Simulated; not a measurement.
Polarisability of the radon ion Rn2+, [Hg] 6p4, at imaginary frequency. Calculated with a radial shooting solver on a logarithmic mesh with Libxc functionals: scalar-relativistic Kohn-Sham, PBE, spin-polarised, spherical densities, finite nucleus; open shells are filled with parallel spins first (spin-orbit coupling, left out, can overturn this in heavy ions); Fermi nuclear charge, rms radius 5.6915 fm. Response by self-consistent Sternheimer equations with the Hartree and adiabatic LDA kernel, the relativistic mass of each level held fixed and spin-orbit coupling left out.

w (hartree),alpha1(iw) (bohr^3)
0.00266,15.53
0.0143,15.52
0.0360,15.48
0.0697,15.35
0.118,15.03
0.186,14.35
0.280,13.13
0.413,11.22
0.605,8.758
0.892,6.170
1.35,3.947
2.12,2.297
3.59,1.156
6.94,0.4388
17.5,0.1036

Static values: alpha1 = 15.53 bohr^3 (2.301 angstrom^3; uncoupled 25.47). C6 = 133.4, triple-dipole C9 = 1460 atomic units. One-pole (London) frequency 4 C6 / (3 alpha1^2) = 0.737 hartree, against 0.886 for minus the highest occupied eigenvalue.

The calculation behind this took 2.1 s on one thread (processor not recorded).
